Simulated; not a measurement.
Kinetic energies: the exact non-interacting value of the Kohn-Sham orbitals and orbital-free approximations, as 100 (|E| - |E exact|)/|E exact|, negative where the magnitude is too small. Species: Fe3+ [Ar] 3d5; Sb3+ [Kr] 4d10 5s2; Ge2+ [Ar] 3d10 4s2; Xe26+ [Ar] 3d10; Po+ [Hg] 6p3. Calculated with a radial shooting solver on a logarithmic mesh with Libxc functionals: non-relativistic Kohn-Sham, LDA (Slater exchange, Perdew-Wang correlation), spin-polarised, spherical densities, point nucleus. Every spin shell is full or empty, so the densities are truly spherical. Functionals are evaluated on that one density, not self-consistently.

functional	Fe3+	Sb3+	Ge2+	Xe26+	Po+
exact (hartree)	1257.70	6305.11	2070.96	6899.32	20664.5
Thomas-Fermi	-6.55	-5.26	-6.18	-5.23	-4.53
von Weizsacker	-47.92	-58.73	-51.76	-57.27	-65.20
TF + vW	+45.53	+36.00	+42.05	+37.50	+30.26
TF + vW/9	-0.77	-0.68	-0.82	-0.48	-0.67
TF + vW/5	+3.86	+2.99	+3.46	+3.32	+2.43
LC94	-0.02	+0.07	-0.06	+0.24	+0.03
revAPBEK	+0.35	+0.29	+0.25	+0.48	+0.19
Perdew 92	-0.75	-0.67	-0.81	-0.47	-0.66
Thakkar	-0.41	-0.58	-0.53	-0.39	-0.79
Pearson	-1.32	-0.92	-1.22	-0.83	-0.82
LKT	+25.09	+19.03	+22.75	+20.19	+15.61
PG1	+20.00	+14.94	+18.00	+16.02	+12.16
DePristo-Kress	-0.09	-0.10	-0.16	+0.09	-0.19
Ernzerhof	-0.32	-0.40	-0.45	-0.12	-0.46

Cost: 5 timed runs behind this took 0.22 to 0.44 s of wall time each (median 0.27 s), on one thread (processor not recorded).
